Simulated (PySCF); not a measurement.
Geometry (Å), atoms numbered from 1 in this order:
```xyz
31

Ta    0.0042    0.0002   -0.0904
C     1.1830   -0.5972    1.9990
C    -0.1908   -0.8272    2.2553
C    -0.8577    0.4195    2.2202
C     0.1023    1.4225    1.9409
C     1.3650    0.7945    1.8079
H     1.9569   -1.3592    1.9190
H    -0.6613   -1.7987    2.3988
H    -1.9289    0.5767    2.3354
H    -0.0994    2.4853    1.8173
H     2.3027    1.2898    1.5604
O     1.7020   -0.1444   -1.0098
C     2.5856    0.6581   -1.7089
H     2.9855    0.1233   -2.5884
H     3.4438    0.9508   -1.0738
H     2.0802    1.5796   -2.0518
O    -0.0631    1.7154   -0.9939
C    -1.0210    2.6782   -1.2662
H    -0.7762    3.2097   -2.2022
H    -1.0741    3.4306   -0.4552
H    -2.0189    2.2147   -1.3676
O    -1.9045    0.0247   -0.4608
C    -2.9335   -0.8907   -0.3141
H    -2.5994   -1.9034   -0.6052
H    -3.7936   -0.6039   -0.9437
H    -3.2871   -0.9416    0.7352
O    -0.1684   -1.8825   -0.5220
C     0.6939   -2.9342   -0.7813
H     1.6179   -2.5703   -1.2674
H     0.2116   -3.6730   -1.4449
H     0.9817   -3.4579    0.1515
```

Geometry: PBE0-D3(BJ)/def2-SVP; GIAO shifts from PySCF 2.14, gas phase, scalar relativity only through the core potential, averaged over equivalent atoms.

At KT2/pcSseg-1 (def2-TZVP on Ta) (346 basis functions):
```tsv
atoms	δ (ppm)
C2/C3/C4/C5/C6	105.7
C13/C18/C23/C28	67.6
H7/H8/H9/H10/H11	6.12
H14/H15/H16/H19/H20/H21/H24/H25/H26/H29/H30/H31	4.12
O12/O17/O22/O27	274.9
```

Chemical shifts δ = σref − σ; TMS for ¹³C (σref 183.22) and ¹H (σref 31.18); H2O for ¹⁷O (σref 330.66), all at this level.

Predict the values at PBE0/pcSseg-1 (def2-TZVP on Ta) on the same geometry.

Answers


```
                                          atoms  δ at PBE0/pcSseg-1 (def2-TZVP on Ta)  change
                                 C2/C3/C4/C5/C6                                 114.8    +9.1
                                C13/C18/C23/C28                                  64.6    -3.0
                               H7/H8/H9/H10/H11                                  6.28   +0.16
H14/H15/H16/H19/H20/H21/H24/H25/H26/H29/H30/H31                                  3.90   -0.22
                                O12/O17/O22/O27                                 252.5   -22.4
```

Shifts are taken against calculated references (same method and geometry level): TMS for ¹³C (σref 184.41) and ¹H (σref 31.27); H2O for ¹⁷O (σref 334.56).

The largest change is at O12/O17/O22/O27 (oxygen bonded to C, Ta). Cost: 346 basis functions.

Ta is described by an effective core potential, so it has no shielding of its own here; spin–orbit effects on the atoms bonded to it, which can be large, are absent, and the values of these neighbours are rough. Unscaled 17O shifts of doubly bonded oxygen tend to come out too high, by tens of ppm or more. Experimental scales use liquid or dissolved standards, which lie at an offset from isolated H2O (liquid H2O: subtract about 36 ppm).

Wall time of the runs with 31 atoms in the input: KT2/pcSseg-1 Ta:def2-TZVP NMR shielding, 88 s; PBE0/pcSseg-1 Ta:def2-TZVP NMR shielding, 91 s. They ran on 2 threads of Intel Xeon 6975P-C. This isn't a like-for-like benchmark. The hosts were shared with other jobs, which can slow a run.
